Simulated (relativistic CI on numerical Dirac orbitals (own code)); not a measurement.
# What each ingredient does to the levels of No³⁸⁺

Base calculation: Dirac-Coulomb-Breit CI, separate exchange-only KLI orbitals for each configuration, model QED (radiative potential, 1s self-energy scaled to tabulated hydrogen-like ionisation energies), unscaled Slater integrals.

Configuration list (outside the closed core [Kr] 4d10): 4f14 5s2 5p2, 4f14 5s 5p3, 4f14 5s2 5p 5d, 4f14 5p4, 4f14 5s2 5d2, 4f14 5s2 5p 5f, 4f14 5s 5p2 5d, 4f14 5s2 5p 5g, 4f14 5s 5p2 5f, 4f14 5s2 5f2, 4f14 5p2 5d2, 4f12 5s2 5p4, 4f14 5p3 5d, 4f13 5s2 5p3, 4f14 5s2 5d 5f, 4f14 5s 5p2 5g, 4f14 5s 5p 5d2, 4f14 5s2 5p 6s, 4f13 5s 5p4, 4f14 5s2 5d 6s, 4f14 5s2 5g2, 4f14 5p2 5f2, 4f14 5s2 5p 6p, 4f14 5s2 5d 5g, 4f14 5p3 5f, 4f14 5s 5p 5d 5f, 4f13 5s 5p3 5d, 4f14 5p3 6s, 4f13 5s2 5p 5d2, 4f14 5s2 5f 6s, 4f14 5s 5p 5d 6s, 4f13 5s2 5p2 5d, 4f14 5s 5p2 6s, 4f14 5s2 5p 6d, 4f14 5p2 5g2, 4f14 5s2 6s2. Levels of other configurations are missing.

The lowest level and the first level of each name with at least 55 % of one term (blank where a level has no safe partner in the second run):

```
               Level  Base (eV)  Shift (eV)
   4f14 5s2 5p2 3P_0      0.000       0.000
   4f14 5s2 5p2 3P_1    138.107       0.000
   4f14 5s2 5p2 1D_2    141.293      +0.001
4f14 5s2 5p 5d 3F°_2    275.102      +0.235
   4f14 5s2 5p2 3P_2    281.944      +0.002
   4f14 5s2 5p2 1S_0    288.999      +0.003
   4f14 5s 5p3 3D°_3    368.694      +0.169
   4f14 5s 5p3 3P°_0    372.795      +0.169
   4f14 5s 5p3 1D°_2    380.192      +0.171
4f14 5s2 5p 5d 3P°_0    426.257      +0.234
4f14 5s2 5p 5d 3P°_1    426.418      +0.235
4f14 5s2 5p 5d 3F°_4    442.459      +0.236
4f14 5s2 5p 5d 3D°_3    456.855      +0.236
4f14 5s2 5p 5d 1P°_1    458.796      +0.236
```

At this charge energies of transitions that change n are usually good to better than 1 %, and those within a shell (Δn = 0) to a few per cent.

**Question.** One thing was changed in a second run, which moved the levels as shown. Which?
A. P86 correlation estimate
B. configuration mixing switched off
C. one mean potential for all configurations
D. QED terms removed
E. Breit term removed

**Answer.** A. P86 correlation estimate. A correlation estimate moves all levels of a configuration together before mixing; mixed levels move by a weighted share.

LS names give the leading component of a level, which can be under half, so a name can repeat, a term be missing and a line seem to break the LS rules.

Timing: of two timed runs behind this, the shorter took 4.8 s of wall time and the longer 4.9 s, on one thread (processor not recorded).
